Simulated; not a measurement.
The numbers below are computed, except where a source is named.
All-electron atom: the lithium ion Li+ in [He] (the NIST ground configuration).

Level of theory: scalar-relativistic Kohn-Sham, PBE, spin-unpolarised, spherical densities, finite nucleus; Fermi nuclear charge, rms radius 2.444 fm (a radial shooting solver on a logarithmic mesh with Libxc functionals).

Energy parts (hartree):
part                     energy
total                  -7.25756
kinetic                 7.21755
electron-nucleus      -16.09286
Hartree                 3.27912
exchange-correlation   -1.66137

Orbitals (lengths in bohr, moments of r in powers of bohr; <r^-3> diverges for s and p1/2; r(max) is where P^2 peaks):
orbital,occ.,eigenvalue (hartree),<r^2>,r(max),<r^-3>,<r^4>
1s,2,-2.22019,0.4598,0.3604,-,0.5796

The highest occupied level is 1s at -60.415 eV. The density falls to 0.001 e/bohr^3 at r = 1.86 bohr. Summed over all electrons, <r^2> = 0.9195 bohr^2, which gives a Langevin (diamagnetic) susceptibility term of -0.728 x 10^-6 cm^3/mol. For comparison, the ionisation energy in NIST's Atomic Spectra Database is 75.640 eV (theoretical). In exact Kohn-Sham theory the highest level is minus the ionisation energy, but local and semilocal functionals leave it too shallow, through self-interaction and a potential that decays too fast; potentials with the right tail come closer.

Cost: the calculation behind this took 0.04 s (wall time) on one thread (processor not recorded).
